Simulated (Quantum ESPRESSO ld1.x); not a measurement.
Species: Pu81+. Configuration: [Ne] 3s2 3p1. Calculated with ld1.x of Quantum ESPRESSO 7.5: Dirac Kohn-Sham, relativistic LDA (MacDonald-Vosko exchange, VWN5 correlation), spin-unpolarised, spherical densities, point nucleus; open shells fill j = l - 1/2 first.

Normalised radial functions P(r) = r R(r) (large component), r in bohr:

```
   r/bohr * 3s1/2, o 3p1/2 (the largest magnitude, 3.11, reaches the edge; | marks zero, & curves that meet)
 0.001394                             |o     *
  0.00156                             | o    *
 0.001731                             | o     *
 0.001936                             | o     *
 0.002148                             | o      *
 0.002383                             | o      *
 0.002666                             |  o     *
 0.002958                             |  o      *
 0.003282                             |  o      *
 0.003671                             |   o     *
 0.004073                             |   o      *
 0.004556                             |    o     *
 0.005055                             |    o     *
 0.005609                             |     o    *
 0.006274                             |     o   *
 0.006962                             |      o  *
 0.007787                             |       o*
 0.008641                             |       *o
 0.009588                             |      *  o
  0.01072                             |     *    o
   0.0119                             |   *       o
   0.0132                             |  *         o
  0.01477                             *             o
  0.01639                           * |              o
  0.01833                         *   |               o
  0.02034                      *      |               o
  0.02257                    *        |                o
  0.02524                 *           |                o
  0.02801               *             |               o
  0.03108              *              |              o
  0.03476             *               |             o
  0.03857             *               |           o
  0.04314              *              |        o
  0.04787                *            |    o
  0.05312                    *        |o
  0.05941                        *o   |
  0.06592                    o        |*
  0.07373               o             |      *
  0.08181          o                  |            *
  0.09078      o                      |                 *
   0.1015   o                         |                      *
   0.1127  o                          |                         *
    0.125  o                          |                          *
   0.1398    o                        |                         *
   0.1552       o                     |                       *
   0.1735           o                 |                   *
   0.1926               o             |               *
   0.2137                   o         |           *
    0.239                      o      |       *
   0.2652                         o   |    *
   0.2943                           o |  *
   0.3291                            o|*
   0.3652                            o|*
   0.4085                             &
   0.4533                             &
```

3s1/2: eigenvalue -12414.9 eV, 2 radial nodes at r = 0.0151, 0.0651 bohr, <r> = 0.133 bohr, 90 % of the charge inside 0.195 bohr. 3p1/2: eigenvalue -12173.2 eV, 1 radial node at r = 0.0541 bohr, <r> = 0.124 bohr, 90 % of the charge inside 0.186 bohr.

The run behind this took 0.69 s (wall time) on one thread (processor not recorded).
